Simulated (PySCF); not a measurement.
The calculation used PySCF, delta-SCF UKS SCAN, pcX-2 on the ionised atom, pcseg-1 elsewhere, spin-free X2C. Geometries: PBE0-D3(BJ)/def2-SVP; isolated species, one conformer each. Values against the vacuum level.

Question: Order these sites by rising C 1s binding energy.
A. C1 in `[CH2:1]=[C:2]([CH3:3])[GeH:4]1[CH:5]=[CH:6][CH:7]=[CH:8]1`
B. C1 in `[CH3:1][Ge@H:2]1[CH2:3][C@H:4]([F:5])[CH2:6]1`
C. C4 in `[CH3:1][Ge@H:2]1[CH2:3][C@@H:4]([F:5])[CH2:6]1`
D. C5 in `[CH3:1][C:2]1=[N:3][NH:4][CH2:5][C@H:6]1[CH3:7]`
E. C2 in `[CH2:1]=[CH:2][C@H:3]([GeH3:4])[CH2:5][F:6]`

Answer: A (289.83 eV), B (290.29 eV), E (290.79 eV), D (291.39 eV), C (292.74 eV).

From the lowest up, the atoms are bonded to: C (double bond) and 2 H (289.83); 3 H and Ge (290.29); C (double bond), C and H (290.79); N, C and 2 H (291.39); F, 2 C and H (292.74).

Time and hardware: 5 timed runs behind this (inputs of 15 to 18 atoms) took 31 to 91 s of wall time each (median 48 s), on one thread of Arm Neoverse V1 or Arm Neoverse V2. The hosts were shared with other jobs, which can slow a run.
